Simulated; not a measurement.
Ionisation ladder of berkelium, from Bk XLV to Bk LXVI. Each ion is in the ground configuration listed by NIST, and IE = E(next ion) - E(this ion). All-electron calculation, scalar-relativistic Kohn-Sham, PBEsol, spin-polarised, spherical densities, finite nucleus; open shells are filled with parallel spins first (spin-orbit coupling, left out, can overturn this in heavy ions); Fermi nuclear charge, rms radius 5.82 fm (estimated from 0.836 A^(1/3) + 0.57 fm). Program: a radial shooting solver on a logarithmic mesh with Libxc functionals.

[
 {"species": "Bk XLV", "configuration": "[Kr] 4d10 4f7", "E (hartree)": "-30869.7106", "IE, Delta-SCF (eV)": "2199.6", "<r> HOMO (bohr)": "0.287", "IE, NIST (eV)": "2140", "kind": "theory", "error (eV)": "+59.6"},
 {"species": "Bk XLVI", "configuration": "[Kr] 4d10 4f6", "E (hartree)": "-30788.8755", "IE, Delta-SCF (eV)": "2277.3", "<r> HOMO (bohr)": "0.285", "IE, NIST (eV)": "2240", "kind": "theory", "error (eV)": "+37.3"},
 {"species": "Bk XLVII", "configuration": "[Kr] 4d10 4f5", "E (hartree)": "-30705.1872", "IE, Delta-SCF (eV)": "2355.8", "<r> HOMO (bohr)": "0.282", "IE, NIST (eV)": "2320", "kind": "theory", "error (eV)": "+35.8"},
 {"species": "Bk XLVIII", "configuration": "[Kr] 4d10 4f4", "E (hartree)": "-30618.6116", "IE, Delta-SCF (eV)": "2435.3", "<r> HOMO (bohr)": "0.280", "IE, NIST (eV)": "2410", "kind": "theory", "error (eV)": "+25.3"},
 {"species": "Bk XLIX", "configuration": "[Kr] 4d10 4f3", "E (hartree)": "-30529.1155", "IE, Delta-SCF (eV)": "2515.7", "<r> HOMO (bohr)": "0.278", "IE, NIST (eV)": "2490", "kind": "theory", "error (eV)": "+25.7"},
 {"species": "Bk L", "configuration": "[Kr] 4d10 4f2", "E (hartree)": "-30436.6665", "IE, Delta-SCF (eV)": "2596.9", "<r> HOMO (bohr)": "0.275", "IE, NIST (eV)": "2580", "kind": "theory", "error (eV)": "+16.9"},
 {"species": "Bk LI", "configuration": "[Kr] 4d10 4f1", "E (hartree)": "-30341.2330", "IE, Delta-SCF (eV)": "2678.9", "<r> HOMO (bohr)": "0.273", "IE, NIST (eV)": "2670", "kind": "theory", "error (eV)": "+8.9"},
 {"species": "Bk LII", "configuration": "[Kr] 4d10", "E (hartree)": "-30242.7845", "IE, Delta-SCF (eV)": "3112.9", "<r> HOMO (bohr)": "0.295", "IE, NIST (eV)": "3080", "kind": "theory", "error (eV)": "+32.9"},
 {"species": "Bk LIII", "configuration": "[Kr] 4d9", "E (hartree)": "-30128.3876", "IE, Delta-SCF (eV)": "3189.3", "<r> HOMO (bohr)": "0.293", "IE, NIST (eV)": "3154", "kind": "theory", "error (eV)": "+35.3"},
 {"species": "Bk LIV", "configuration": "[Kr] 4d8", "E (hartree)": "-30011.1833", "IE, Delta-SCF (eV)": "3266.0", "<r> HOMO (bohr)": "0.291", "IE, NIST (eV)": "3232", "kind": "theory", "error (eV)": "+34.0"},
 {"species": "Bk LV", "configuration": "[Kr] 4d7", "E (hartree)": "-29891.1589", "IE, Delta-SCF (eV)": "3343.0", "<r> HOMO (bohr)": "0.290", "IE, NIST (eV)": "3315", "kind": "theory", "error (eV)": "+28.0"},
 {"species": "Bk LVI", "configuration": "[Kr] 4d6", "E (hartree)": "-29768.3041", "IE, Delta-SCF (eV)": "3420.2", "<r> HOMO (bohr)": "0.288", "IE, NIST (eV)": "3393", "kind": "theory", "error (eV)": "+27.2"},
 {"species": "Bk LVII", "configuration": "[Kr] 4d5", "E (hartree)": "-29642.6124", "IE, Delta-SCF (eV)": "3517.6", "<r> HOMO (bohr)": "0.287", "IE, NIST (eV)": "3469", "kind": "theory", "error (eV)": "+48.6"},
 {"species": "Bk LVIII", "configuration": "[Kr] 4d4", "E (hartree)": "-29513.3421", "IE, Delta-SCF (eV)": "3597.2", "<r> HOMO (bohr)": "0.285", "IE, NIST (eV)": "3630", "kind": "theory", "error (eV)": "-32.8"},
 {"species": "Bk LIX", "configuration": "[Kr] 4d3", "E (hartree)": "-29381.1468", "IE, Delta-SCF (eV)": "3677.2", "<r> HOMO (bohr)": "0.284", "IE, NIST (eV)": "3709", "kind": "theory", "error (eV)": "-31.8"},
 {"species": "Bk LX", "configuration": "[Kr] 4d2", "E (hartree)": "-29246.0140", "IE, Delta-SCF (eV)": "3757.4", "<r> HOMO (bohr)": "0.282", "IE, NIST (eV)": "3797", "kind": "theory", "error (eV)": "-39.6"},
 {"species": "Bk LXI", "configuration": "[Kr] 4d1", "E (hartree)": "-29107.9337", "IE, Delta-SCF (eV)": "3837.7", "<r> HOMO (bohr)": "0.281", "IE, NIST (eV)": "3877", "kind": "theory", "error (eV)": "-39.3"},
 {"species": "Bk LXII", "configuration": "[Kr]", "E (hartree)": "-28966.8999", "IE, Delta-SCF (eV)": "4312.0", "<r> HOMO (bohr)": "0.283", "IE, NIST (eV)": "4202", "kind": "theory", "error (eV)": "+110.0"},
 {"species": "Bk LXIII", "configuration": "[Ar] 3d10 4s2 4p5", "E (hartree)": "-28808.4367", "IE, Delta-SCF (eV)": "4390.6", "<r> HOMO (bohr)": "0.282", "IE, NIST (eV)": "4281", "kind": "theory", "error (eV)": "+109.6"},
 {"species": "Bk LXIV", "configuration": "[Ar] 3d10 4s2 4p4", "E (hartree)": "-28647.0835", "IE, Delta-SCF (eV)": "4468.1", "<r> HOMO (bohr)": "0.281", "IE, NIST (eV)": "4365", "kind": "theory", "error (eV)": "+103.1"},
 {"species": "Bk LXV", "configuration": "[Ar] 3d10 4s2 4p3", "E (hartree)": "-28482.8854", "IE, Delta-SCF (eV)": "4568.4", "<r> HOMO (bohr)": "0.279", "IE, NIST (eV)": "4445", "kind": "theory", "error (eV)": "+123.4"},
 {"species": "Bk LXVI", "configuration": "[Ar] 3d10 4s2 4p2", "E (hartree)": "-28314.9994", "IE, Delta-SCF (eV)": "4648.4", "<r> HOMO (bohr)": "0.278", "IE, NIST (eV)": "4940", "kind": "theory", "error (eV)": "-291.6"}
]

Reference values: NIST Atomic Spectra Database (exp. = measured, semi-emp. = semi-empirical, theory = theoretical value adopted there). The ionisation energy per charge of the ion left behind rises most, in proportion, at Bk LII ([Kr] 4d10), from 52.528 to 59.863 eV. Open shells are spherical and high-spin; term and fine-structure splittings are not resolved. Spin-orbit splitting is averaged out at the scalar-relativistic level.

Run times: 23 timed runs behind this took 0.18 to 0.24 s of wall time each (median 0.2 s), on one thread (processor not recorded).
